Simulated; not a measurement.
Question: Species: Fm V. Configuration: [Rn] 5f10 (the NIST ground configuration). Calculated with a radial shooting solver on a logarithmic mesh with Libxc functionals: Dirac Kohn-Sham, BLYP, spin-unpolarised, spherical densities, finite nucleus; open shells are shared between the two j in proportion to 2j + 1; Fermi nuclear charge, rms radius 5.89 fm (estimated from 0.836 A^(1/3) + 0.57 fm). Some entries of the table are withheld. Estimate them.

orbital,occ.,eigenvalue (eV),<r> (bohr),<r^2> (bohr^2)
1s1/2,2,-142196.0,0.01201,0.0002052
2s1/2,2,-27476.91,0.04948,0.002977
2p1/2,2,-26617.98,0.03950,0.002004
2p3/2,4,-20770.63,0.05089,0.003159
3s1/2,2,-7150.463,0.1294,0.01934
3p1/2,2,-6747.746,(1),0.01718
3p3/2,4,-5371.329,(2),0.02321
3d3/2,4,(3),0.1211,0.01722
3d5/2,6,(4),0.1270,0.01880
4s1/2,2,-1940.965,0.2792,0.08818
4p1/2,2,-1752.768,0.2760,(5)
4p3/2,4,-1379.086,0.3148,(6)
4d3/2,4,-1081.449,0.3084,0.1096
4d5/2,6,-1015.105,0.3195,0.1174
4f5/2,6,-622.8796,0.3022,(7)
4f7/2,8,-604.4496,0.3075,(8)
5s1/2,2,-482.3882,0.5671,0.3598
5p1/2,2,-404.3708,0.5836,0.3827
5p3/2,4,-307.2417,0.6645,0.4958
5d3/2,4,-192.7084,0.7249,0.5966
5d5/2,6,-178.2557,0.7522,0.6423
6s1/2,2,-104.3377,(9),1.677
6p1/2,2,-80.1546,1.345,2.027
6p3/2,4,-63.4136,1.573,2.768
5f5/2,4.28571,-52.1263,1.014,1.226
5f7/2,5.71429,-49.9217,1.040,1.293

Answer: 
(1) 3p1/2 <r> (bohr): 0.1208
(2) 3p3/2 <r> (bohr): 0.1412
(3) 3d3/2 eigenvalue (eV): -4735.838
(4) 3d5/2 eigenvalue (eV): -4471.347
(5) 4p1/2 <r^2> (bohr^2): 0.08689
(6) 4p3/2 <r^2> (bohr^2): 0.1126
(7) 4f5/2 <r^2> (bohr^2): 0.1061
(8) 4f7/2 <r^2> (bohr^2): 0.1097
(9) 6s1/2 <r> (bohr): 1.226

Cost: the run behind this took 0.18 s on one thread of AMD EPYC 7R43. The host was shared with other jobs, which can slow a run.
